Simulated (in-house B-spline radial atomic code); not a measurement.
Binding energies in neutral bohrium

NIST's tabulated ground configuration is [Rn] 5f14 6d5 7s2; each binding energy is the energy of the ion with one electron taken from that subshell, relaxed, less that of the parent. All numbers are computed (Dirac-Hartree-Fock, average of configuration; Fermi nucleus of rms radius 5.97332 fm) with a radial B-spline atomic code at the basis-set limit, not measured. Energies include first-order Breit, QED and recoil terms.

| subshell | X-ray name | binding energy (eV) | -ε (eV) | relaxation (eV) |
| --- | --- | --- | --- | --- |
| 2s | L1 | 33783.8 | 34054.3 | 76.0 |
| 2p1/2 | L2 | 32738.7 | 33023.3 | 83.4 |
| 2p3/2 | L3 | 24456 | 24626.4 | 73.1 |
| 3s | M1 | 9013.9 | 9102.0 | 45.4 |
| 3p3/2 | M3 | 6534.4 | 6596.8 | 41.9 |
| 4s | N1 | 2543.5 | 2579.1 | 24.3 |
| 4p1/2 | N2 | 2313.5 | 2349.2 | 24.7 |
| 4p3/2 | N3 | 1751.5 | 1777.7 | 21.7 |
| 4f5/2 | N6 | 831.5 | 854.6 | 23.0 |
| 4f7/2 | N7 | 804.8 | 827.0 | 22.6 |
| 5s | O1 | 637.7 | 652.8 | 12.1 |
| 5p1/2 | O2 | 537.2 | 551.8 | 11.8 |
| 5p3/2 | O3 | 385.4 | 396.3 | 10.0 |
| 6s | P1 | 108.1 | 113.1 | 4.4 |
| 6p1/2 | P2 | 72.9 | 77.35 | 3.99 |
| 6p3/2 | P3 | 44.34 | 47.22 | 2.80 |
| 5f5/2 | - | 43.69 | 50.48 | 7.02 |
| 5f7/2 | - | 39.69 | 46.16 | 6.78 |
| 7s | - | 8.71 | 9.26 | 0.50 |
| 6d | - | 7.17 | 8.42 | 1.28 |

Relaxation = -ε minus the binding energy without Breit, QED and recoil terms.

Emission lines follow as differences of binding energies, with λ = 12398.42 eV·Å / E:

```
 line       holes  energy (eV)  wavelength (Å)
L1-M3  2s → 3p3/2      27249.4           0.455
L3-M1  2p3/2 → 3s      15442.1          0.8029
```

Task: What does it cost to remove both a 5f7/2 and a 6s electron?

Result: 163.01 eV, which is 15.22 eV more than the two single binding energies together.

Task: What does it cost to remove both a 4f7/2 and a 6s electron?

Result: 929.02 eV, which is 16.11 eV more than the two single binding energies together.

Task: What does it cost to remove both a 2p1/2 and a 6s electron?

Result: 32863 eV, which is 16.54 eV more than the two single binding energies together.

Timing: 42 timed runs behind this needed 1.6 to 2.6 s of wall time each (median 1.7 s), on one thread (processor not recorded).
